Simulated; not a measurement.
Reaction (formal exchange of groups at a C–Sn bond): `N#[C][SnH]([C]#N)[C]#N` + `[Cl][GaH][Cl]` → `N#[C][Ga]([Cl])[Cl]` + `N#[C][SnH2][C]#N`

Calculated with an electronic-structure code (gas phase, PBE0-D4/def2-TZVP geometries, no zero-point term in ΔE). CCSD(T)/CBS is the MP2 limit (def2-TZVPP, def2-QZVPP) plus CCSD(T) − MP2 in def2-TZVPP, frozen cores. DFT in def2-TZVPP. Elements past krypton have def2 core potentials. For Ga, Sn outer-core shells are correlated without core-valence functions, which leaves a few kJ/mol of doubt a bond. Scalar relativity is left out up to krypton.

`N#[C][SnH]([C]#N)[C]#N`:

Cartesian coordinates in Å:
```
N 1.815 2.448 0.457
C 1.018 1.641 0.259
Sn -0.467 0.224 -0.107
C -0.553 -1.004 1.577
N -0.634 -1.674 2.509
C 0.212 -0.963 -1.681
N 0.560 -1.609 -2.568
H -1.951 0.937 -0.446
```

`[Cl][GaH][Cl]`:

Z-matrix (Å, degrees):
```
Ga
Cl 1 2.128
Cl 1 2.128 2 115.1
H 1 1.545 2 122.4 3 180.0
```

`N#[C][Ga]([Cl])[Cl]`:

Cartesian coordinates in Å:
```
N -1.335 -0.277 2.084
C -0.718 -0.149 1.120
Ga 0.311 0.065 -0.485
Cl 2.280 -0.676 -0.571
Cl -0.538 1.038 -2.148
```

`N#[C][SnH2][C]#N`:

```xyz
7

N     2.538    0.711   -1.198
C     1.498    0.617   -0.711
Sn   -0.402    0.512    0.174
C    -0.771   -1.542    0.396
N    -1.007   -2.661    0.534
H    -0.322    1.214    1.707
H    -1.534    1.150   -0.902
```

| level | ΔE (kcal/mol) |
| --- | --- |
| B97M-V | -5.9 |
| r2SCAN0-D4 | -7.1 |
| BLYP | -5.9 |
| r2SCANh | -6.8 |
| CCSD/def2-SVP | -8.2 |
| MP2/def2-TZVPP | -6.7 |
| MP2/def2-QZVPP | -5.8 |
| SCS-MP2/def2-QZVPP | -5.6 |

Q: What does CCSD(T)/CBS give? (Best estimate.)

A: Computed: -5.4 kcal/mol. The listed levels differ from it by -0.5, -1.7, -0.5, -1.4, -2.8, -1.3, -0.4, -0.2 kcal/mol.

Largest T1 diagnostic among the species: 0.015.

Leaving LDA and LC-ωPBE aside and taking each functional with its dispersion term where it has one, the values spread over 1.2 kcal/mol, from r2SCAN0-D4 to B97M-V. LDA lies −0.8 kcal/mol from PBE without D4. From BLYP to BHLYP (50 % exact exchange), in def2-TZVPP and without D4, ΔE moves by −1.1 kcal/mol.

CCSD(T)/CBS has its own doubt, a few kJ/mol and more with outer-core shells, so smaller differences from it don't rank the levels.

Wall times of runs on species here (4 to 8 atoms): LC-wPBE/def2-TZVPP single point, 2.4 s on 4 threads; r2SCAN0-D4/def2-TZVPP single point (4 runs), 4 to 8 s each on 2 to 4 threads; CCSD(T)/def2-SVP single point (4 runs), 1.9 to 11 s each on 2 to 4 threads; PBE0-D4/def2-TZVP relaxation (4 runs), 4.8 to 24 s each on 2 to 4 threads, plus one NVIDIA H100 GPU for one of the runs; MP2/def2-QZVPP single point (4 runs), 15 to 26 s each on 2 to 4 threads; PBE0-D4/def2-TZVP vibrational analysis (4 runs), 53 s to 2.5 min each on 2 to 4 threads, plus one NVIDIA H100 GPU for one of the runs. They ran on AMD EPYC 7R13 or Arm Neoverse V2 (where recorded). Some hosts and some GPUs were shared, and the program was a development build.
